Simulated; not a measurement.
Reactions of ClFH4OSi2 (`O[Si](F)([SiH3])Cl`).

Program: an electronic-structure code. Geometries: PBE0-D4/def2-TZVP. ΔE: electronic, gas phase. CCSD(T)/CBS adds triple-zeta CCSD(T) − MP2 to the extrapolated MP2 energy (def2 sets, frozen cores). This one scheme is used for every species. Functionals use def2-TZVPP. B3LYP here is the variant with VWN-RPA as its local correlation; programs differ in this. For Br outer-core shells are correlated without core-valence functions, which leaves a few kJ/mol of doubt a bond. Scalar relativity is left out up to krypton. One conformer a species, not always the lowest.

```tsv
reaction	B3LYP-D4 (kJ/mol)	MP2/CBS(def2) (kJ/mol)
`O[Si](F)([SiH3])Cl` + H–F → `F[Si](F)([SiH3])Cl` + H₂O	-35	-33
`O[Si](F)([SiH3])Cl` + H₂ → `O[SiH](F)[SiH3]` + HCl	97	106
`O[Si](F)([SiH3])Cl` + HBr → `O[Si](F)(Cl)Br` + SiH₄	-87	-104
`O[Si](F)([SiH3])Cl` + `BO` → `OB[Si](F)([SiH3])Cl` + H₂O	137	143
`O[Si](F)([SiH3])Cl` + HBr → `O[Si]([SiH3])(Cl)Br` + H–F	52	36
`O[Si](F)([SiH3])Cl` + `C=N` → `C=N[Si](O)(F)Cl` + SiH₄	-56	-64
`O[Si](F)([SiH3])Cl` + H₂S → `O[Si](F)([SiH3])S` + HCl	44	43
`O[Si](F)([SiH3])Cl` + H–F → `O[Si](F)(F)[SiH3]` + HCl	-50	-40
`O[Si](F)([SiH3])Cl` + HCl → `O[Si](F)(Cl)Cl` + SiH₄	-96	-109
`O[Si](F)([SiH3])Cl` + H₂ → `O[SiH]([SiH3])Cl` + H–F	138	137
```

**Question.** Give the CCSD(T)/CBS values in the same order. (Estimate.)

**Answer.** Computed: -35, 96, -93, 136, 45, -56, 43, -47, -100, 133 kJ/mol.

Largest T1 diagnostic: 0.014, for `BO`.

Wall-clock times of runs on species here (2 to 11 atoms): PBE0-D4/def2-TZVPP single point (20 runs), 0.05 to 13 s each on 2 to 4 threads; CCSD(T)/def2-TZVPP single point (20 runs), 0.1 s to 5.8 min each on 2 to 4 threads, plus one NVIDIA H100 GPU for one of the runs. They ran on various AMD EPYC, Arm Neoverse and Intel Xeon processors (where recorded). Some hosts and some GPUs were shared, so the times are rough. The program was a development build.
